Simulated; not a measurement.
Relaxation of trans-V(THF)2Br4 (C8H16Br4O2V) with UKS PBE-D4/def2-SVP.

```sh
$ dft run in.yaml --threads 4 --pin off --events-out ev --progress --plain --max-ram 46080MiB --backend cuda --devices 0, --max-vram 37GiB
```

```yaml
crystal:
  periodic: [false, false, false]
  atoms:
    - {symbol: Br, position_ang: [2.450420, 0.082420, -0.015180]}
    - {symbol: Br, position_ang: [-2.438460, -0.069630, -0.124700]}
    - {symbol: Br, position_ang: [-0.065940, 2.261870, 0.676280]}
    - {symbol: Br, position_ang: [0.068060, -2.299160, -0.653710]}
    - {symbol: C, position_ang: [1.001500, -0.284300, 2.960820]}
    - {symbol: C, position_ang: [0.400810, -0.596800, 4.327420]}
    - {symbol: C, position_ang: [-0.527850, -1.759480, 3.988870]}
    - {symbol: C, position_ang: [-1.071330, -1.318180, 2.634870]}
    - {symbol: C, position_ang: [1.021220, 0.184860, -2.944330]}
    - {symbol: C, position_ang: [0.461360, 0.561800, -4.311080]}
    - {symbol: C, position_ang: [-0.352050, 1.805390, -3.964300]}
    - {symbol: C, position_ang: [-0.941920, 1.405260, -2.616760]}
    - {symbol: O, position_ang: [-0.008440, -0.603830, 1.999340]}
    - {symbol: O, position_ang: [0.030340, 0.568350, -1.991280]}
    - {symbol: V, position_ang: [0.008340, 0.025180, -0.142490]}
    - {symbol: H, position_ang: [1.280040, 0.769790, 2.848480]}
    - {symbol: H, position_ang: [1.883380, -0.911080, 2.764450]}
    - {symbol: H, position_ang: [1.163210, -0.851110, 5.058980]}
    - {symbol: H, position_ang: [-0.175030, 0.255010, 4.692450]}
    - {symbol: H, position_ang: [0.041740, -2.684400, 3.886540]}
    - {symbol: H, position_ang: [-1.320090, -1.906760, 4.718160]}
    - {symbol: H, position_ang: [-1.365010, -2.157230, 1.993920]}
    - {symbol: H, position_ang: [-1.930250, -0.642160, 2.759640]}
    - {symbol: H, position_ang: [1.218180, -0.888880, -2.838530]}
    - {symbol: H, position_ang: [1.946620, 0.739480, -2.728220]}
    - {symbol: H, position_ang: [1.248600, 0.748230, -5.036650]}
    - {symbol: H, position_ang: [-0.190510, -0.228660, -4.686950]}
    - {symbol: H, position_ang: [0.302600, 2.671360, -3.852620]}
    - {symbol: H, position_ang: [-1.123430, 2.035040, -4.694500]}
    - {symbol: H, position_ang: [-1.147400, 2.260940, -1.962090]}
    - {symbol: H, position_ang: [-1.868740, 0.826670, -2.746840]}
basis:
  gaussian: {orbitals: def2-SVP}
magnetization: {spin_polarized: true, initial_magnetization: 1}
hamiltonian: {xc: pbe, dispersion: d4}
scf: {lower_state_search: "off"}
output: {orbitals: {seedname: orbitals}}
relax: {f_tol: 0.03, max_steps: 70}
```

It took 64 s on 4 threads of AMD EPYC 7R13 on a shared host and a share (37 GiB) of an NVIDIA H100 80GB HBM3, peak host memory 1.1 GiB.

Positions (Å) and forces (eV/Å) at steps 1, 2, 3, 4, 5, 7, 9 of 9:

```xyz
31
step=1 energy=-318420.8077 eV
Br    2.450    0.082   -0.015    0.178    0.004   -0.024
Br   -2.438   -0.070   -0.125   -0.178    0.008   -0.025
Br   -0.066    2.262    0.676   -0.048    0.519    0.159
Br    0.068   -2.299   -0.654    0.046   -0.527   -0.147
C     1.002   -0.284    2.961    0.389    0.112    0.504
C     0.401   -0.597    4.327   -0.162   -0.219   -0.663
C    -0.528   -1.759    3.989    0.183    0.521   -0.454
C    -1.071   -1.318    2.635   -0.392   -0.346    0.373
C     1.021    0.185   -2.944    0.816   -0.378   -1.099
C     0.461    0.562   -4.311   -0.206    0.225    0.690
C    -0.352    1.805   -3.964    0.196   -0.559    0.475
C    -0.942    1.405   -2.617   -0.799    0.911   -0.744
O    -0.008   -0.604    1.999    0.000    0.187   -0.664
O     0.030    0.568   -1.991    0.009    0.027   -0.123
V     0.008    0.025   -0.142   -0.020   -0.392    1.384
H     1.280    0.770    2.848    0.133    0.369   -0.149
H     1.883   -0.911    2.764    0.326   -0.149   -0.135
H     1.163   -0.851    5.059    0.484   -0.096    0.479
H    -0.175    0.255    4.692   -0.300    0.483    0.255
H     0.042   -2.684    3.887    0.293   -0.553   -0.019
H    -1.320   -1.907    4.718   -0.502   -0.156    0.441
H    -1.365   -2.157    1.994   -0.136   -0.234   -0.315
H    -1.930   -0.642    2.760   -0.316    0.202   -0.056
H     1.218   -0.889   -2.839    0.061   -0.325    0.205
H     1.947    0.739   -2.728    0.267    0.120    0.241
H     1.249    0.748   -5.037    0.507    0.049   -0.439
H    -0.191   -0.229   -4.687   -0.331   -0.444   -0.253
H     0.303    2.671   -3.853    0.335    0.510    0.028
H    -1.123    2.035   -4.694   -0.498    0.193   -0.409
H    -1.147    2.261   -1.962   -0.065    0.167    0.346
H    -1.869    0.827   -2.747   -0.270   -0.228    0.138
31
step=2 energy=-318421.0318 eV
Br    2.474    0.078   -0.017   -0.103    0.072    0.024
Br   -2.465   -0.065   -0.122    0.106   -0.071   -0.020
Br   -0.102    2.313    0.704    0.059    0.001   -0.018
Br    0.102   -2.355   -0.657   -0.058    0.004   -0.010
C     1.012   -0.258    2.948    0.193    0.032    0.396
C     0.396   -0.582    4.307   -0.012   -0.074   -0.216
C    -0.521   -1.762    3.965    0.024    0.174   -0.151
C    -1.083   -1.332    2.612   -0.206   -0.226    0.318
C     1.031    0.151   -2.946    0.315   -0.113   -0.594
C     0.453    0.549   -4.300   -0.017    0.060    0.242
C    -0.342    1.810   -3.947    0.011   -0.178    0.173
C    -0.950    1.433   -2.600   -0.307    0.416   -0.445
O    -0.011   -0.597    1.991    0.006    0.228   -0.792
O     0.030    0.565   -1.987    0.001   -0.067    0.226
V     0.006    0.015   -0.102   -0.013   -0.237    0.813
H     1.277    0.806    2.818   -0.001    0.094   -0.066
H     1.908   -0.874    2.740    0.060   -0.043   -0.056
H     1.167   -0.824    5.056    0.111   -0.026    0.157
H    -0.198    0.272    4.677   -0.079    0.141    0.072
H     0.067   -2.691    3.863    0.076   -0.160   -0.008
H    -1.320   -1.931    4.703   -0.115   -0.055    0.143
H    -1.362   -2.171    1.951    0.003   -0.047   -0.104
H    -1.959   -0.663    2.724   -0.057    0.063   -0.032
H     1.203   -0.932   -2.816   -0.028   -0.088    0.078
H     1.969    0.689   -2.705    0.058    0.030    0.077
H     1.250    0.720   -5.040    0.113    0.023   -0.156
H    -0.218   -0.240   -4.683   -0.088   -0.127   -0.073
H     0.332    2.678   -3.839    0.089    0.146    0.008
H    -1.123    2.062   -4.681   -0.109    0.064   -0.146
H    -1.131    2.282   -1.917    0.027    0.032    0.111
H    -1.891    0.857   -2.701   -0.059   -0.066    0.049
31
step=3 energy=-318421.0391 eV
Br    2.458    0.181    0.060    0.008   -0.273   -0.187
Br   -2.453   -0.190   -0.118   -0.005    0.331   -0.003
Br   -0.040    2.326    0.729   -0.323   -0.025   -0.065
Br    0.037   -2.381   -0.634    0.325    0.054   -0.029
C     1.008   -0.224    2.936    0.119   -0.001    0.266
C     0.385   -0.565    4.289    0.015    0.027    0.020
C    -0.506   -1.768    3.940   -0.011   -0.039    0.006
C    -1.081   -1.354    2.587   -0.134   -0.133    0.212
C     1.021    0.108   -2.956   -0.011    0.024    0.008
C     0.436    0.535   -4.298    0.047   -0.061   -0.022
C    -0.324    1.821   -3.936   -0.047    0.064    0.011
C    -0.940    1.473   -2.585    0.010   -0.022   -0.008
O    -0.015   -0.584    1.966   -0.006    0.078   -0.231
O     0.030    0.560   -1.973   -0.001   -0.015    0.045
V     0.004   -0.001   -0.047   -0.001   -0.030    0.082
H     1.248    0.851    2.795   -0.057   -0.084    0.003
H     1.921   -0.821    2.719   -0.108    0.023    0.011
H     1.157   -0.788    5.055   -0.084    0.014   -0.074
H    -0.233    0.283    4.659    0.051   -0.072   -0.039
H     0.106   -2.692    3.838   -0.051    0.082    0.003
H    -1.306   -1.964    4.686    0.089    0.026   -0.069
H    -1.329   -2.197    1.908    0.061    0.067    0.049
H    -1.977   -0.702    2.684    0.110   -0.031   -0.005
H     1.149   -0.985   -2.811   -0.050    0.074   -0.018
H     1.980    0.612   -2.702   -0.074   -0.025   -0.028
H     1.233    0.686   -5.056   -0.100    0.007    0.051
H    -0.264   -0.241   -4.682    0.059    0.072    0.039
H     0.379    2.678   -3.835   -0.059   -0.081   -0.006
H    -1.104    2.101   -4.675    0.100   -0.033    0.043
H    -1.076    2.323   -1.884    0.051   -0.055   -0.056
H    -1.903    0.919   -2.658    0.075    0.036   -0.009
31
step=4 energy=-318421.0808 eV
Br    2.451    0.211    0.042   -0.037    0.053    0.011
Br   -2.452   -0.193   -0.138    0.040   -0.050   -0.018
Br   -0.239    2.327    0.715    0.085   -0.054    0.027
Br    0.236   -2.366   -0.621   -0.087    0.034    0.056
C     1.002   -0.216    2.958    0.004    0.083   -0.298
C     0.370   -0.560    4.293    0.053    0.031    0.076
C    -0.487   -1.778    3.938   -0.052   -0.064    0.047
C    -1.077   -1.372    2.602    0.011    0.087   -0.306
C     0.980    0.060   -2.968   -0.076   -0.052    0.038
C     0.418    0.524   -4.304   -0.056    0.086   -0.036
C    -0.300    1.832   -3.935    0.053   -0.051   -0.087
C    -0.904    1.515   -2.575    0.077    0.022    0.072
O    -0.025   -0.567    1.970    0.000   -0.074    0.281
O     0.024    0.554   -1.975    0.001   -0.012    0.114
V    -0.001   -0.003   -0.010    0.006    0.106   -0.417
H     1.235    0.856    2.804    0.016   -0.006    0.057
H     1.904   -0.817    2.726    0.009   -0.009    0.049
H     1.135   -0.764    5.065   -0.003    0.000    0.039
H    -0.264    0.280    4.641   -0.026   -0.010    0.047
H     0.144   -2.682    3.820    0.024   -0.020    0.038
H    -1.275   -1.997    4.683   -0.002   -0.024    0.036
H    -1.299   -2.203    1.903   -0.022   -0.027    0.072
H    -1.976   -0.729    2.694   -0.015   -0.020    0.039
H     1.021   -1.041   -2.849    0.065    0.011    0.042
H     1.969    0.489   -2.703    0.006    0.005   -0.054
H     1.210    0.661   -5.068   -0.030   -0.019    0.052
H    -0.311   -0.216   -4.694    0.015   -0.022   -0.004
H     0.434    2.660   -3.847   -0.013    0.024    0.006
H    -1.069    2.132   -4.675    0.030   -0.010    0.052
H    -0.954    2.381   -1.885   -0.062   -0.034    0.022
H    -1.898    1.023   -2.608   -0.015    0.016   -0.052
31
step=5 energy=-318421.1004 eV
Br    2.454    0.187    0.023   -0.019   -0.021   -0.003
Br   -2.451   -0.168   -0.144    0.020    0.019    0.008
Br   -0.173    2.324    0.716   -0.011   -0.014    0.009
Br    0.170   -2.366   -0.627    0.010    0.008    0.018
C     1.002   -0.218    2.954    0.014    0.022   -0.050
C     0.375   -0.563    4.297    0.010    0.016    0.011
C    -0.494   -1.776    3.944   -0.006   -0.020    0.001
C    -1.076   -1.369    2.599   -0.010    0.008   -0.059
C     0.993    0.080   -2.965   -0.004   -0.028   -0.052
C     0.420    0.526   -4.303   -0.004    0.025    0.016
C    -0.305    1.830   -3.937    0.003   -0.032   -0.003
C    -0.916    1.500   -2.582    0.006    0.051   -0.022
O    -0.021   -0.574    1.972   -0.004   -0.005    0.043
O     0.027    0.559   -1.976   -0.002   -0.011    0.058
V     0.002    0.002   -0.038    0.000    0.019   -0.072
H     1.237    0.855    2.811   -0.010   -0.004    0.009
H     1.909   -0.817    2.733   -0.007   -0.005    0.010
H     1.141   -0.775    5.067   -0.003    0.001    0.010
H    -0.256    0.276    4.657   -0.005    0.001    0.012
H     0.132   -2.686    3.836    0.004   -0.009    0.008
H    -1.285   -1.987    4.689    0.002   -0.007    0.009
H    -1.307   -2.208    1.914    0.010   -0.004    0.015
H    -1.975   -0.726    2.696    0.005   -0.002    0.006
H     1.074   -1.017   -2.831    0.008    0.012    0.018
H     1.972    0.542   -2.714   -0.007    0.007   -0.009
H     1.212    0.664   -5.064   -0.008   -0.007    0.006
H    -0.300   -0.227   -4.686   -0.003    0.000   -0.001
H     0.419    2.666   -3.842    0.004    0.002   -0.001
H    -1.076    2.125   -4.675    0.009    0.003    0.008
H    -1.007    2.359   -1.887   -0.008   -0.021    0.008
H    -1.897    0.984   -2.640    0.005   -0.004   -0.012
31
step=7 energy=-318421.1032 eV
Br    2.451    0.171    0.016   -0.003   -0.002    0.003
Br   -2.448   -0.145   -0.142    0.003    0.000    0.004
Br   -0.162    2.324    0.723    0.003    0.009   -0.002
Br    0.160   -2.365   -0.618   -0.002   -0.010   -0.006
C     0.988   -0.196    2.961   -0.004   -0.007    0.024
C     0.363   -0.557    4.303   -0.008   -0.001   -0.001
C    -0.481   -1.787    3.944    0.008   -0.001    0.001
C    -1.063   -1.390    2.593    0.000   -0.007    0.024
C     0.982    0.067   -2.973    0.000    0.005    0.002
C     0.403    0.518   -4.307    0.007   -0.010   -0.001
C    -0.289    1.837   -3.937   -0.008    0.009    0.005
C    -0.904    1.516   -2.583    0.001   -0.006   -0.003
O    -0.022   -0.572    1.975   -0.004    0.007   -0.014
O     0.028    0.562   -1.977    0.001    0.000   -0.007
V     0.002    0.007   -0.046    0.000   -0.001    0.016
H     1.203    0.882    2.823   -0.005   -0.006   -0.004
H     1.908   -0.779    2.746   -0.007    0.007   -0.001
H     1.130   -0.756    5.077   -0.007    0.002   -0.010
H    -0.285    0.269    4.665    0.006   -0.010   -0.010
H     0.162   -2.686    3.842   -0.006    0.014   -0.003
H    -1.273   -2.013    4.686    0.009    0.004   -0.011
H    -1.271   -2.236    1.909    0.007    0.007   -0.001
H    -1.977   -0.768    2.687    0.009   -0.007   -0.005
H     1.058   -1.029   -2.829   -0.008    0.007   -0.007
H     1.966    0.526   -2.735   -0.007   -0.002    0.003
H     1.191    0.635   -5.076   -0.008   -0.001    0.000
H    -0.336   -0.222   -4.680    0.005    0.011    0.007
H     0.454    2.657   -3.843   -0.005   -0.013    0.000
H    -1.056    2.152   -4.672    0.007    0.001    0.000
H    -0.992    2.370   -1.882    0.007   -0.001   -0.008
H    -1.890    1.008   -2.649    0.007    0.000    0.003
31
step=9 energy=-318421.1045 eV
Br    2.449    0.161    0.016    0.001   -0.002    0.003
Br   -2.446   -0.130   -0.135    0.000    0.000    0.004
Br   -0.151    2.334    0.719    0.006    0.005   -0.003
Br    0.149   -2.365   -0.619   -0.005   -0.004   -0.005
C     0.966   -0.162    2.971   -0.004   -0.001    0.010
C     0.342   -0.545    4.307   -0.011   -0.007   -0.001
C    -0.458   -1.803    3.939    0.010    0.005    0.005
C    -1.042   -1.423    2.584   -0.001   -0.004    0.007
C     0.960    0.042   -2.981    0.002    0.009    0.022
C     0.382    0.505   -4.309   -0.009   -0.001   -0.018
C    -0.267    1.846   -3.935    0.011    0.010   -0.012
C    -0.883    1.542   -2.578   -0.002   -0.019    0.010
O    -0.026   -0.566    1.977   -0.003    0.002   -0.011
O     0.028    0.564   -1.977    0.001    0.004   -0.023
V     0.001    0.012   -0.046   -0.001   -0.004    0.020
H     1.148    0.922    2.837    0.000   -0.010   -0.002
H     1.904   -0.717    2.762   -0.008    0.009    0.000
H     1.108   -0.721    5.087   -0.006    0.003   -0.004
H    -0.337    0.258    4.664    0.008   -0.012   -0.008
H     0.216   -2.679    3.841   -0.008    0.015    0.000
H    -1.247   -2.056    4.673    0.007    0.001   -0.007
H    -1.213   -2.274    1.896    0.001    0.013    0.005
H    -1.978   -0.833    2.671    0.013   -0.010   -0.004
H     1.007   -1.055   -2.835   -0.001    0.003   -0.005
H     1.957    0.475   -2.751   -0.003   -0.006    0.001
H     1.163    0.595   -5.089   -0.007    0.002    0.006
H    -0.385   -0.212   -4.670    0.013    0.009    0.006
H     0.504    2.640   -3.844   -0.013   -0.011    0.000
H    -1.027    2.187   -4.664    0.006   -0.005    0.003
H    -0.942    2.398   -1.876    0.001    0.002   -0.005
H    -1.881    1.059   -2.637    0.003    0.005    0.005
```
